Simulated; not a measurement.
Ideal-gas functions of CH3BClFO (`OC(F)BCl`) at 500 K and 1 bar, from a frequency run at PBE0-D4/def2-TZVP.

Molar mass 96.3 g/mol, point group C1 (symmetry number 1), electronic degeneracy 1, moments of inertia 58.352, 258.503, 294.378 u Å². Harmonic wavenumbers (cm⁻¹, unscaled): 21, 237, 257, 347, 389, 565, 814, 849, 967, 994, 1090, 1176, 1233, 1362, 1465, 2691, 3042, 3837.

Use S(trans) = R[1.5 ln M + 2.5 ln T − 1.1517]; rotational temperatures θ = 24.2544 K / I; S(rot) = R[ln(√π/σ · √(T³/θAθBθC)) + 1.5]; for each mode x = 1.438777 ν̃/T, S = R[x/(eˣ − 1) − ln(1 − e⁻ˣ)] and H = RT x/(eˣ − 1); 1 cm⁻¹ = 0.0119627 kJ/mol; R = 8.31446 J/(mol·K).

By hand: the entropy, in J/(mol·K).

Translation 176.6. Rotation: θ = 0.4157, 0.0938, 0.0824 K, giving 118.6. Vibration, mode by mode: 31.65, 11.66, 11.01, 8.66, 7.80, 5.13, 2.91, 2.69, 2.06, 1.93, 1.55, 1.27, 1.12, 0.83, 0.65, 0.03, 0.01, 0.00, in all 91.0. Electronic 0.0. Sum 386.2 J/(mol·K).

By hand: H − E and G − E in kJ/mol, counted from the electronic energy.

Zero-point energy ½ × 21336 × 0.0119627 = 127.6; thermal vibration 21.7; translation, rotation and pV give 4 RT = 16.6. H − E = 165.9 kJ/mol, and G − E = 165.9 − 500 × 386.2/1000 = -27.2 kJ/mol.

Vibration gives 24 % of the entropy, 31.6 J/(mol·K) of it from the mode under 150 cm⁻¹: soft modes count most, and the harmonic formula is weakest for them. The sum counts one conformer and one mirror image; others add a mixing term.

Wall times of runs on this molecule (8 atoms): PBE0-D4/def2-TZVP relaxation, 88 s; PBE0-D4/def2-TZVP vibrational analysis, 2 min. They ran on 2 threads of Arm Neoverse V2. The hosts were shared, so the times are rough. The program was a development build.
